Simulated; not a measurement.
The americium ion Am2+, 93 electrons, occupied as [Rn] 5f7. Method: Dirac Kohn-Sham, PBE, spin-unpolarised, spherical densities, finite nucleus; open shells are shared between the two j in proportion to 2j + 1; Fermi nuclear charge, rms radius 5.9048 fm; computed with a radial shooting solver on a logarithmic mesh with Libxc functionals.

Normalised radial functions P(r) = r R(r) (large component), r in bohr:

r            6p3/2    5f5/2
0.0008504   0.0010   0.0000
0.001363    0.0023   0.0000
0.002186    0.0054   0.0000
0.003504    0.0123   0.0000
0.005618    0.0269   0.0000
0.009079    0.0556   0.0001
0.01456     0.1014   0.0007
0.02334     0.1508   0.0032
0.03741     0.1454   0.0146
0.05998    -0.0011   0.0568
0.09616    -0.2060   0.1758
0.1542     -0.0729   0.3804
0.2471      0.2996   0.4557
0.3962     -0.0509   0.0382
0.6352     -0.4397  -0.6764
1.027       0.3750  -0.9261
1.646       0.8766  -0.6283
2.639       0.4499  -0.2674
4.23        0.0736  -0.0673
6.782       0.0024  -0.0066
10.87       0.0000  -0.0001

6p3/2: eigenvalue -33.913 eV, 4 radial nodes at r = 0.0598, 0.168, 0.383, 0.863 bohr, <r> = 1.80 bohr, 90 % of the charge inside 2.61 bohr. 5f5/2: eigenvalue -16.574 eV, 1 radial node at r = 0.407 bohr, <r> = 1.30 bohr, 90 % of the charge inside 2.13 bohr.

Timing: the run behind this took 0.3 s (wall time) on one thread of Arm Neoverse N1. The host was shared with other jobs, which can slow a run.
